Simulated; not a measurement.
Reactions of `OC1(F)NB1[SiH3]`.

Calculated with an electronic-structure code (gas phase, PBE0-D4/def2-TZVP geometries, no zero-point term in ΔE). CCSD(T)/CBS is the MP2 limit (def2-TZVPP, def2-QZVPP) plus CCSD(T) − MP2 in def2-TZVPP, frozen cores. This one scheme is used for every species. DFT in def2-TZVPP. Elements past krypton have def2 core potentials. For Te outer-core shells are correlated without core-valence functions, which leaves a few kJ/mol of doubt a bond. One conformer a species, not always the lowest.

```csv
reaction,B2PLYP (eV),PBE-D4 (eV),ωB97X-V (eV),MP2/CBS(def2) (eV),CCSD(T)/CBS(def2) (eV)
`OC1(F)NB1[SiH3]` + `[OH][Al]([OH])[Cl]` → `[OH][Al]([Cl])[O][SiH3]` + `OC1(F)BN1`,-1.15,-0.86,-1.09,-1.17,-1.12
`OC1(F)NB1[SiH3]` + `C=C(S)Cl` → `C=C(Cl)S[SiH3]` + `OC1(F)BN1`,-0.55,-0.50,-0.55,-0.68,-0.58
`OC1(F)NB1[SiH3]` + `[OH][Al]([OH])[SH]` → `[OH][Al]([SH])[O][SiH3]` + `OC1(F)BN1`,-1.20,-0.92,-1.13,-1.21,-1.15
`OC1(F)NB1[SiH3]` + H₂Te → `[SiH3][TeH]` + `OC1(F)BN1`,-0.60,-0.55,-0.57,-0.74,-0.63
`OC1(F)NB1[SiH3]` + `C=C=C(O)Cl` → `C=C=C(Cl)O[SiH3]` + `OC1(F)BN1`,-0.90,-0.67,-0.85,-0.97,-0.88
`OC1(F)NB1[SiH3]` + `[F][AlH][F]` → `[F][Al]([F])[SiH3]` + `OC1(F)BN1`,-0.10,-0.15,-0.11,-0.06,-0.10
```

Largest T1 diagnostic: 0.014, for `OC1(F)NB1[SiH3]`.

Wall-clock times of runs on species here (3 to 11 atoms): PBE-D4/def2-TZVPP single point (14 runs), 0.3 to 5.5 s each; PBE0-D4/def2-TZVP vibrational analysis (12 runs), 1.5 s to 3.6 min each. They ran on 2 to 4 threads of various AMD EPYC and Arm Neoverse processors (where recorded). Some hosts were shared, so the times are rough. The program was a development build.
